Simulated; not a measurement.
Consider the formal exchange of groups at the Si–H bond: `FB(F)[SiH3]` + `COC(O)C=N` → `O[SiH2]B(F)F` + `COCC=N`.

Calculated with an electronic-structure code (gas phase, PBE0-D4/def2-TZVP geometries, no zero-point term in ΔE). CCSD(T)/CBS adds triple-zeta CCSD(T) − MP2 to the extrapolated MP2 energy (def2 sets, frozen cores). DFT in def2-TZVPP. B3LYP here is the variant with VWN-RPA as its local correlation; programs differ in this. One conformer a species, not always the lowest.

Question: Is it downhill or uphill in electronic energy at CCSD(T)/CBS, and by how much? (Best estimate.)

Answer: the program gave: Downhill: ΔE = -26.3 kcal/mol.

Question: What do these levels give: PBE-D4, r2SCAN-D4, PBE0-D4, B3LYP-D4, ωB97X-V, PBE, B3LYP, CCSD/def2-TZVPP, HF/def2-QZVPP, MP2/def2-QZVPP, MP2/CBS(def2), CCSD/CBS(def2)? (Best estimate.)

Answer: Computed: PBE-D4 -23.1, r2SCAN-D4 -25.0, PBE0-D4 -23.9, B3LYP-D4 -25.9, ωB97X-V -24.4, PBE -23.2, B3LYP -26.0, CCSD/def2-TZVPP -25.9, HF/def2-QZVPP -28.1, MP2/def2-QZVPP -27.6, MP2/CBS(def2) -27.9, CCSD/CBS(def2) -27.0 kcal/mol.

Largest T1 diagnostic among the species: 0.014.

In def2-TZVPP, CCSD(T) changes the Hartree–Fock value by +2.4 kcal/mol (the triples alone add +0.7 kcal/mol) and MP2 changes it by +0.8 kcal/mol. From PBE to PBE0 (25 % exact exchange), in def2-TZVPP and without D4, ΔE moves by −0.7 kcal/mol.

Wall times of runs on species here (7 to 13 atoms): PBE-D4/def2-TZVPP single point (4 runs), 1.8 to 2.9 s each; r2SCAN-D4/def2-TZVPP single point (4 runs), 3.7 to 6 s each; MP2/def2-QZVPP single point (4 runs), 11 to 24 s each; CCSD(T)/def2-TZVPP single point (4 runs), 37 s to 3.2 min each. They ran on 2 to 4 threads of various Arm Neoverse and Intel Xeon processors. The hosts were shared, so the times are rough. The program was a development build.
